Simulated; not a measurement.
A set of 12 reactions (bond dissociation), with CCSD(T)/CBS values in kJ/mol:

```tsv
reaction	ΔE
`C[SiH](F)S[SiH3]` → `[SiH3][S]`• + `C[SiH]F`•	413.5
`C[SiH](F)S[SiH3]` → `C[SiH](F)[S]`• + `[SiH3]`•	384.5
`[CH3][GeH]([Cl])[C]#N` → `[CH3]`• + `N#[C][GeH][Cl]`•	372.1
`O[SiH](O)O[SiH3]` → `[O][SiH](O)O`• + `[SiH3]`•	573.9
`[SiH3][N]([SiH3])[Al]([Cl])[Cl]` → `[Cl][Al][Cl]`• + `[SiH3][N][SiH3]`•	490.2
`C[Si](N)([SiH3])Cl` → `[CH3]`• + `N[Si]([SiH3])Cl`•	393.8
`C[Si](N)([SiH3])Cl` → `C[Si](N)Cl`• + `[SiH3]`•	338.5
`BOC(F)Br` → `F[CH]Br`• + `B[O]`•	378.6
`O[SiH](O)O[SiH3]` → `[OH]`• + `O[SiH]O[SiH3]`•	592.2
`[CH3][GeH]([Cl])[C]#N` → Cl• + `[CH3][GeH][C]#N`•	423.4
`F[SiH2][Si](Cl)(Cl)Cl` → `Cl[Si](Cl)Cl`• + `F[SiH2]`•	338.8
`O[SiH]([SiH3])[SiH2]S` → `[SiH2]S`• + `O[SiH][SiH3]`•	322.0
```

Gas-phase electronic energies from the program, PBE0-D4/def2-TZVP geometries. CBS: MP2 limit from def2 TZ/QZ plus the TZ coupled-cluster correction, frozen cores. This one scheme is used for every species, atoms too. Functionals use def2-TZVPP. B3LYP here is the variant with VWN-RPA as its local correlation; programs differ in this. HSE06 is defined as in plane-wave codes. Open shells (•) are unrestricted, without spin–orbit coupling. Spin–orbit coupling would lower the free atoms: a little for Cl. Bonds to Br, Ge are less sure, by a few kJ/mol each and by 10 to 20 or more in all where they break to atoms, as the def2 sets lack core-valence functions. Scalar relativity is left out up to krypton. One conformer a species, not always the lowest.

(1) Give the mean, mean absolute and largest difference (level minus CCSD(T)/CBS, kJ/mol) for: PBE0-D4, HSE06-D4, CAM-B3LYP-D4, B2PLYP, PBE, BLYP, B3LYP, r2SCAN0, BHLYP, CCSD(T)/def2-SVP, HF/def2-TZVPP, CCSD/def2-TZVPP, HF/CBS(def2), CCSD/CBS(def2). (Best estimate.)

The largest T1 diagnostic in the set is 0.040, for `B[O]`• (customary mark 0.045).

CCSD(T)/CBS is a level of theory with its own doubt, and the functionals carry their triple-zeta basis error, so these figures describe this set and don't rank the functionals.

## Answers

(1) The calculation gave: 
| level | mean | mean absolute | largest |
| --- | --- | --- | --- |
| PBE0-D4 | -21.7 | 21.7 | -37.4 |
| HSE06-D4 | -21.8 | 21.8 | -37.3 |
| CAM-B3LYP-D4 | -21.0 | 21.0 | -29.1 |
| B2PLYP | -24.8 | 24.8 | -32.2 |
| PBE | -37.3 | 37.3 | -63.8 |
| BLYP | -60.1 | 60.1 | -89.0 |
| B3LYP | -44.6 | 44.6 | -65.4 |
| r2SCAN0 | -35.3 | 35.3 | -47.6 |
| BHLYP | -39.7 | 39.7 | -54.1 |
| CCSD(T)/def2-SVP | -29.1 | 29.1 | -46.8 |
| HF/def2-TZVPP | -119.4 | 119.4 | -144.2 |
| CCSD/def2-TZVPP | -21.1 | 21.1 | -28.1 |
| HF/CBS(def2) | -120.2 | 120.2 | -144.0 |
| CCSD/CBS(def2) | -8.5 | 8.5 | -11.3 |

Wall-clock times of runs on species here (2 to 13 atoms): HSE06-D4/def2-TZVPP single point (9 runs), 0.45 to 16 s each on 2 threads; PBE0-D4/def2-TZVPP single point (28 runs), 0.35 to 15 s each on 2 to 4 threads; B3LYP-D4/def2-TZVPP single point (28 runs), 0.36 to 16 s each on 2 to 4 threads; CCSD(T)/def2-SVP single point (28 runs), 0.4 to 14 s each on 2 to 4 threads; PBE0-D4/def2-TZVP vibrational analysis (28 runs), 2.7 s to 4.7 min each on 2 to 4 threads; CCSD(T)/def2-TZVPP single point (28 runs), 1.1 s to 16 min each on 2 to 4 threads, plus one NVIDIA H100 GPU for one of the runs. They ran on various AMD EPYC, Arm Neoverse and Intel Xeon processors (where recorded). Some hosts and some GPUs were shared, and the program was a development build.
